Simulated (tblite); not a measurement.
A geometry optimisation, step by step.

C3H8FNO4S2.
Numbering: `[CH3:1][CH2:2][S:3](=[O:4])(=[O:5])[N:6]([CH3:7])[S:8](=[O:9])(=[O:10])[F:11]` (hydrogens: H12, H13, H14 on C1; H15, H16 on C2; H17, H18, H19 on C7)

Computed with GFN2-xTB (tblite), gas phase: L-BFGS steps from a force-field or distance-geometry start until the largest atomic force falls under 0.01 eV/Å. 6 of its 148 geometries are shown.

Step 0: E = -1114.0888 eV, largest atomic force 2.963 eV/Å
```
atom  x, y, z in Å  |  force x, y, z in eV/Å
C1      2.732   -0.093   -0.457   -0.284  -0.027   0.402
C2      1.222    0.093   -0.647    0.750   0.189  -0.161
S3      0.367   -0.112    0.926    0.969   0.230   0.530
O4      0.637    1.062    1.728   -0.484  -1.280  -0.523
O5      0.663   -1.434    1.435   -0.333   1.062  -0.132
N6     -1.257   -0.096    0.510   -0.189  -0.060   0.381
C7     -1.791   -1.298   -0.126   -0.384  -0.054   0.188
S8     -1.888    1.339   -0.050   -2.302  -0.772  -1.699
O9     -1.390    1.536   -1.397   -0.553  -0.063   1.638
O10    -3.323    1.322    0.207    2.406   0.077  -0.600
F11    -1.321    2.529    0.809    0.384  -0.039   0.367
H12     3.118    0.631    0.263   -0.137  -0.089  -0.084
H13     3.236    0.053   -1.399    0.135   0.047  -0.252
H14     2.964   -1.094   -0.089   -0.154   0.113  -0.009
H15     1.024    1.102   -1.013   -0.209  -0.214   0.071
H16     0.842   -0.658   -1.325   -0.154  -0.046  -0.113
H17    -1.561   -2.187    0.475    0.321   0.433   0.044
H18    -1.397   -1.436   -1.133    0.017   0.118  -0.043
H19    -2.885   -1.252   -0.172    0.201   0.376  -0.006
```

Step 29: E = -1114.4331 eV, largest atomic force 0.153 eV/Å
```
atom  x, y, z in Å  |  force x, y, z in eV/Å
C1      2.706   -0.068   -0.456   -0.006   0.011   0.003
C2      1.225    0.098   -0.716   -0.059   0.001   0.014
S3      0.405   -0.132    0.880   -0.076   0.035   0.023
O4      0.686    0.960    1.746    0.068  -0.031  -0.063
O5      0.658   -1.461    1.344    0.001   0.056   0.021
N6     -1.268   -0.077    0.575    0.001  -0.014   0.024
C7     -1.825   -1.264   -0.044   -0.005   0.015   0.006
S8     -1.863    1.280   -0.124   -0.037   0.021   0.040
O9     -1.164    1.563   -1.325   -0.092   0.070   0.075
O10    -3.275    1.261   -0.103    0.124   0.021  -0.087
F11    -1.404    2.389    0.931   -0.016  -0.095  -0.029
H12     3.022    0.678    0.268    0.072  -0.007   0.004
H13     3.275    0.053   -1.374    0.024   0.017  -0.005
H14     2.896   -1.056   -0.044    0.018   0.011   0.009
H15     0.955    1.087   -1.068    0.042   0.032  -0.008
H16     0.835   -0.655   -1.392    0.006  -0.060   0.019
H17    -1.434   -2.115    0.511   -0.007   0.003  -0.065
H18    -1.530   -1.317   -1.096   -0.080  -0.084   0.014
H19    -2.909   -1.215    0.035    0.023  -0.001   0.005
```

Step 59: E = -1114.6121 eV, largest atomic force 0.083 eV/Å
```
atom  x, y, z in Å  |  force x, y, z in eV/Å
C1      2.829   -0.052   -0.469    0.028   0.010  -0.002
C2      1.357   -0.024   -0.831    0.075   0.020  -0.029
S3      0.416   -0.091    0.704   -0.031  -0.002   0.015
O4      0.587    1.095    1.464   -0.012  -0.004   0.031
O5      0.628   -1.351    1.345   -0.007  -0.047  -0.033
N6     -1.171   -0.099    0.120   -0.021  -0.008  -0.029
C7     -2.002   -1.280    0.069    0.001  -0.009   0.018
S8     -1.794    1.371   -0.131    0.014   0.002  -0.023
O9     -0.792    2.214   -0.654    0.009  -0.002  -0.031
O10    -3.051    1.268   -0.768   -0.004  -0.003   0.000
F11    -2.115    1.841    1.372    0.006   0.011   0.022
H12     3.051    0.768    0.209   -0.013  -0.008  -0.021
H13     3.447    0.049   -1.360   -0.007  -0.026   0.028
H14     3.067   -0.988    0.032    0.006   0.037  -0.023
H15     1.060    0.898   -1.320   -0.012   0.021   0.029
H16     1.059   -0.892   -1.413   -0.006   0.024   0.024
H17    -1.385   -2.103    0.423   -0.021  -0.010  -0.006
H18    -2.327   -1.445   -0.959   -0.019  -0.051   0.027
H19    -2.874   -1.171    0.713    0.012   0.046   0.004
```

Step 88: E = -1114.6629 eV, largest atomic force 0.048 eV/Å
```
atom  x, y, z in Å  |  force x, y, z in eV/Å
C1      2.881    0.036   -0.451   -0.013  -0.010   0.003
C2      1.422    0.076   -0.859   -0.022   0.014   0.006
S3      0.406   -0.221    0.600    0.015  -0.008  -0.016
O4      0.502    0.846    1.534   -0.010   0.003   0.004
O5      0.618   -1.553    1.077    0.001  -0.009  -0.004
N6     -1.157   -0.210   -0.100    0.019   0.026   0.007
C7     -2.119   -1.245    0.221   -0.003  -0.024  -0.014
S8     -1.737    1.298   -0.243    0.016   0.004  -0.013
O9     -0.690    2.149   -0.654   -0.047  -0.005   0.010
O10    -2.970    1.293   -0.932    0.001  -0.001  -0.004
F11    -2.120    1.644    1.284    0.021   0.012  -0.003
H12     3.114    0.888    0.182   -0.010  -0.006   0.022
H13     3.523    0.060   -1.328    0.009   0.023  -0.006
H14     3.078   -0.876    0.107    0.014  -0.027   0.004
H15     1.111    1.046   -1.231    0.017   0.015  -0.038
H16     1.161   -0.715   -1.556    0.014  -0.010   0.018
H17    -1.561   -2.078    0.644    0.017  -0.005   0.003
H18    -2.625   -1.549   -0.694   -0.031   0.005   0.013
H19    -2.847   -0.880    0.945   -0.008   0.004   0.009
```

Step 118: E = -1114.6731 eV, largest atomic force 0.019 eV/Å
```
atom  x, y, z in Å  |  force x, y, z in eV/Å
C1      2.879    0.046   -0.412    0.004   0.006   0.001
C2      1.440    0.071   -0.889    0.013   0.005  -0.003
S3      0.402   -0.243    0.549   -0.005   0.010   0.007
O4      0.499    0.813    1.495   -0.003  -0.001   0.002
O5      0.614   -1.581    1.009    0.005  -0.007   0.006
N6     -1.171   -0.228   -0.137   -0.002  -0.016   0.000
C7     -2.135   -1.229    0.276   -0.001   0.002   0.000
S8     -1.740    1.284   -0.291   -0.007  -0.003   0.005
O9     -0.698    2.121   -0.741    0.002  -0.007   0.000
O10    -2.990    1.278   -0.949    0.006   0.000  -0.003
F11    -2.079    1.665    1.238   -0.001   0.001  -0.003
H12     3.019    0.808    0.350    0.013   0.004   0.006
H13     3.562    0.239   -1.236    0.000  -0.004  -0.004
H14     3.108   -0.924    0.023    0.000   0.002  -0.007
H15     1.142    1.042   -1.269   -0.012  -0.001  -0.003
H16     1.222   -0.719   -1.600   -0.009  -0.002   0.007
H17    -1.566   -2.098    0.601   -0.002  -0.007  -0.002
H18    -2.768   -1.477   -0.574   -0.009   0.017  -0.002
H19    -2.748   -0.859    1.099    0.008   0.002  -0.006
```

Step 147: E = -1114.6754 eV, largest atomic force 0.010 eV/Å
```
atom  x, y, z in Å  |  force x, y, z in eV/Å
C1      2.886    0.059   -0.412    0.003   0.001   0.002
C2      1.442    0.065   -0.874    0.001   0.001  -0.003
S3      0.402   -0.254    0.562    0.007   0.001  -0.003
O4      0.487    0.801    1.511   -0.004  -0.004  -0.001
O5      0.612   -1.592    1.022    0.000   0.007   0.001
N6     -1.165   -0.239   -0.139   -0.003   0.000   0.001
C7     -2.143   -1.220    0.292   -0.002   0.000   0.002
S8     -1.732    1.270   -0.319    0.007   0.003  -0.004
O9     -0.683    2.107   -0.752   -0.004  -0.004   0.004
O10    -2.966    1.256   -1.007   -0.005   0.001   0.004
F11    -2.105    1.665    1.199    0.004   0.000   0.000
H12     3.023    0.806    0.365   -0.003   0.000  -0.001
H13     3.554    0.285   -1.241   -0.002  -0.006   0.001
H14     3.144   -0.916   -0.005   -0.007   0.001   0.007
H15     1.130    1.031   -1.257    0.000   0.000  -0.003
H16     1.225   -0.731   -1.579    0.002   0.002  -0.002
H17    -1.602   -2.141    0.498    0.003  -0.004  -0.004
H18    -2.862   -1.358   -0.513   -0.001   0.000  -0.004
H19    -2.657   -0.885    1.194    0.006   0.002   0.003
```

**Question.** Summarise the path.

**Answer.** The energy falls by 56.60 kJ/mol from step 0 to step 147; nine tenths of that is first reached at step 64. It rises by more than 0.2 meV at step 34. The largest force goes from 2.963 to 0.010 eV/Å. Among the bonds S8=O10 changes most, from 1.458 to 1.412 Å; the atoms move by 0.762 Å rms after alignment.

**Question.** Follow the three bonds and two angles with the largest change from start to end.

**Answer.** 
```json
{"step": "0", "E above end (kJ/mol)": "56.60", "largest force (eV/Å)": "2.963", "S8=O10 (Å)": "1.458", "N6–S8 (Å)": "1.664", "S3–N6 (Å)": "1.677", "N6–S8–F11 (°)": "109.4", "S3–N6–S8 (°)": "117.3"}
{"step": "6", "E above end (kJ/mol)": "31.03", "largest force (eV/Å)": "0.393", "S8=O10 (Å)": "1.407", "N6–S8 (Å)": "1.651", "S3–N6 (Å)": "1.694", "N6–S8–F11 (°)": "103.8", "S3–N6–S8 (°)": "117.8"}
{"step": "13", "E above end (kJ/mol)": "27.44", "largest force (eV/Å)": "0.144", "S8=O10 (Å)": "1.410", "N6–S8 (Å)": "1.637", "S3–N6 (Å)": "1.697", "N6–S8–F11 (°)": "99.8", "S3–N6–S8 (°)": "119.2"}
{"step": "19", "E above end (kJ/mol)": "25.63", "largest force (eV/Å)": "0.176", "S8=O10 (Å)": "1.412", "N6–S8 (Å)": "1.638", "S3–N6 (Å)": "1.709", "N6–S8–F11 (°)": "99.9", "S3–N6–S8 (°)": "119.2"}
{"step": "26", "E above end (kJ/mol)": "23.96", "largest force (eV/Å)": "0.083", "S8=O10 (Å)": "1.410", "N6–S8 (Å)": "1.637", "S3–N6 (Å)": "1.701", "N6–S8–F11 (°)": "101.1", "S3–N6–S8 (°)": "117.7"}
{"step": "32", "E above end (kJ/mol)": "22.08", "largest force (eV/Å)": "0.164", "S8=O10 (Å)": "1.411", "N6–S8 (Å)": "1.639", "S3–N6 (Å)": "1.695", "N6–S8–F11 (°)": "100.1", "S3–N6–S8 (°)": "115.9"}
{"step": "38", "E above end (kJ/mol)": "19.13", "largest force (eV/Å)": "0.242", "S8=O10 (Å)": "1.414", "N6–S8 (Å)": "1.635", "S3–N6 (Å)": "1.708", "N6–S8–F11 (°)": "99.5", "S3–N6–S8 (°)": "113.6"}
{"step": "45", "E above end (kJ/mol)": "12.05", "largest force (eV/Å)": "0.294", "S8=O10 (Å)": "1.415", "N6–S8 (Å)": "1.616", "S3–N6 (Å)": "1.694", "N6–S8–F11 (°)": "101.8", "S3–N6–S8 (°)": "114.1"}
{"step": "51", "E above end (kJ/mol)": "7.54", "largest force (eV/Å)": "0.163", "S8=O10 (Å)": "1.411", "N6–S8 (Å)": "1.621", "S3–N6 (Å)": "1.683", "N6–S8–F11 (°)": "101.5", "S3–N6–S8 (°)": "115.1"}
{"step": "58", "E above end (kJ/mol)": "6.19", "largest force (eV/Å)": "0.084", "S8=O10 (Å)": "1.413", "N6–S8 (Å)": "1.617", "S3–N6 (Å)": "1.690", "N6–S8–F11 (°)": "101.4", "S3–N6–S8 (°)": "114.3"}
{"step": "64", "E above end (kJ/mol)": "5.46", "largest force (eV/Å)": "0.166", "S8=O10 (Å)": "1.413", "N6–S8 (Å)": "1.616", "S3–N6 (Å)": "1.699", "N6–S8–F11 (°)": "101.6", "S3–N6–S8 (°)": "113.3"}
{"step": "70", "E above end (kJ/mol)": "3.33", "largest force (eV/Å)": "0.186", "S8=O10 (Å)": "1.414", "N6–S8 (Å)": "1.618", "S3–N6 (Å)": "1.708", "N6–S8–F11 (°)": "102.4", "S3–N6–S8 (°)": "111.9"}
{"step": "77", "E above end (kJ/mol)": "1.94", "largest force (eV/Å)": "0.074", "S8=O10 (Å)": "1.412", "N6–S8 (Å)": "1.620", "S3–N6 (Å)": "1.709", "N6–S8–F11 (°)": "101.4", "S3–N6–S8 (°)": "111.9"}
{"step": "83", "E above end (kJ/mol)": "1.45", "largest force (eV/Å)": "0.059", "S8=O10 (Å)": "1.413", "N6–S8 (Å)": "1.623", "S3–N6 (Å)": "1.713", "N6–S8–F11 (°)": "101.4", "S3–N6–S8 (°)": "111.9"}
{"step": "89", "E above end (kJ/mol)": "1.16", "largest force (eV/Å)": "0.041", "S8=O10 (Å)": "1.412", "N6–S8 (Å)": "1.621", "S3–N6 (Å)": "1.713", "N6–S8–F11 (°)": "101.6", "S3–N6–S8 (°)": "111.7"}
{"step": "96", "E above end (kJ/mol)": "0.92", "largest force (eV/Å)": "0.048", "S8=O10 (Å)": "1.412", "N6–S8 (Å)": "1.620", "S3–N6 (Å)": "1.714", "N6–S8–F11 (°)": "101.8", "S3–N6–S8 (°)": "111.7"}
{"step": "102", "E above end (kJ/mol)": "0.64", "largest force (eV/Å)": "0.054", "S8=O10 (Å)": "1.412", "N6–S8 (Å)": "1.621", "S3–N6 (Å)": "1.715", "N6–S8–F11 (°)": "101.7", "S3–N6–S8 (°)": "111.8"}
{"step": "109", "E above end (kJ/mol)": "0.33", "largest force (eV/Å)": "0.036", "S8=O10 (Å)": "1.413", "N6–S8 (Å)": "1.622", "S3–N6 (Å)": "1.715", "N6–S8–F11 (°)": "101.8", "S3–N6–S8 (°)": "111.6"}
{"step": "115", "E above end (kJ/mol)": "0.24", "largest force (eV/Å)": "0.033", "S8=O10 (Å)": "1.412", "N6–S8 (Å)": "1.622", "S3–N6 (Å)": "1.716", "N6–S8–F11 (°)": "101.8", "S3–N6–S8 (°)": "111.6"}
{"step": "121", "E above end (kJ/mol)": "0.20", "largest force (eV/Å)": "0.025", "S8=O10 (Å)": "1.412", "N6–S8 (Å)": "1.623", "S3–N6 (Å)": "1.715", "N6–S8–F11 (°)": "101.7", "S3–N6–S8 (°)": "111.5"}
{"step": "128", "E above end (kJ/mol)": "0.11", "largest force (eV/Å)": "0.022", "S8=O10 (Å)": "1.412", "N6–S8 (Å)": "1.623", "S3–N6 (Å)": "1.715", "N6–S8–F11 (°)": "101.7", "S3–N6–S8 (°)": "111.3"}
{"step": "134", "E above end (kJ/mol)": "0.06", "largest force (eV/Å)": "0.018", "S8=O10 (Å)": "1.412", "N6–S8 (Å)": "1.622", "S3–N6 (Å)": "1.716", "N6–S8–F11 (°)": "101.8", "S3–N6–S8 (°)": "111.4"}
{"step": "141", "E above end (kJ/mol)": "0.02", "largest force (eV/Å)": "0.016", "S8=O10 (Å)": "1.413", "N6–S8 (Å)": "1.622", "S3–N6 (Å)": "1.717", "N6–S8–F11 (°)": "101.8", "S3–N6–S8 (°)": "111.8"}
{"step": "147", "E above end (kJ/mol)": "0.00", "largest force (eV/Å)": "0.010", "S8=O10 (Å)": "1.412", "N6–S8 (Å)": "1.622", "S3–N6 (Å)": "1.716", "N6–S8–F11 (°)": "101.8", "S3–N6–S8 (°)": "111.9"}
```

What follows is the cost of the whole relaxation. The run took 1.4 s on one thread, Arm Neoverse V1 (aarch64), shared host with 64 logical CPUs at a one-minute load of 14.
